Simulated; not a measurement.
Species: Eu2+. Configuration: [Kr] 4d10 4f7 5s1.5 5p6 6s0.5 (fractional occupations, a model configuration).

Calculated with a radial shooting solver on a logarithmic mesh with Libxc functionals: scalar-relativistic Kohn-Sham, BLYP, spin-polarised, spherical densities, point nucleus; open shells are filled with parallel spins first (spin-orbit coupling, left out, can overturn this in heavy ions).

Energy parts (hartree):
part                       energy
total                 -10843.7582
kinetic                11618.6557
electron-nucleus      -26396.4341
Hartree                 4176.7772
exchange-correlation    -242.7570

Orbitals (lengths in bohr, moments of r in powers of bohr; r(90%) holds 90 % of the orbital's charge):
orbital,occ.,eigenvalue (hartree),<r^4>,r(90%),<1/r>
1s up,1,-1778.413,1.225e-06,0.0403,70.24
1s down,1,-1778.411,1.225e-06,0.0403,70.24
2s up,1,-292.5097,0.0001960,0.147,16.28
2s down,1,-292.5068,0.0001960,0.147,16.28
2p up,3,-260.6776,0.0001459,0.137,15.23
2p down,3,-260.6752,0.0001459,0.137,15.24
3s up,1,-64.82697,0.007655,0.366,5.961
3s down,1,-64.74079,0.007628,0.366,5.967
3p up,3,-54.92288,0.008020,0.371,5.611
3p down,3,-54.83713,0.007985,0.371,5.617
3d up,5,-41.67523,0.006441,0.352,5.326
3d down,5,-41.60884,0.006399,0.352,5.331
4s up,1,-13.40572,0.1907,0.814,2.506
4s down,1,-13.19389,0.1907,0.813,2.506
4p up,3,-10.14991,0.2508,0.873,2.304
4p down,3,-9.93915,0.2511,0.873,2.303
4d up,5,-5.61647,0.4039,0.985,2.024
4d down,5,-5.40730,0.4081,0.986,2.022
4f up,7,-0.75542,3.586,1.59,1.440
4f down,0,-0.57082,6.030,1.77,1.386
5s up,1,-2.28050,6.424,1.96,0.9728
5s down,0.5,-2.15135,6.944,2.00,0.9531
5p up,3,-1.48880,12.51,2.32,0.8235
5p down,3,-1.38887,13.99,2.39,0.7995
5d up,0,-0.57676,77.47,3.69,0.5342
5d down,0,-0.53041,94.58,3.88,0.5052
6s up,0.5,-0.56704,243.1,4.87,0.3708
6s down,0,-0.54145,264.4,4.97,0.3631
6p up,0,-0.40868,528.5,5.92,0.3059

The highest occupied level is 6s up at -15.430 eV. The configuration is held as typed, so some empty levels lie below it. Summed over all electrons, <r^2> = 44.51 bohr^2, which gives a Langevin (diamagnetic) susceptibility term of -35.3 x 10^-6 cm^3/mol.

The run behind this took 0.33 s on one thread (processor not recorded).
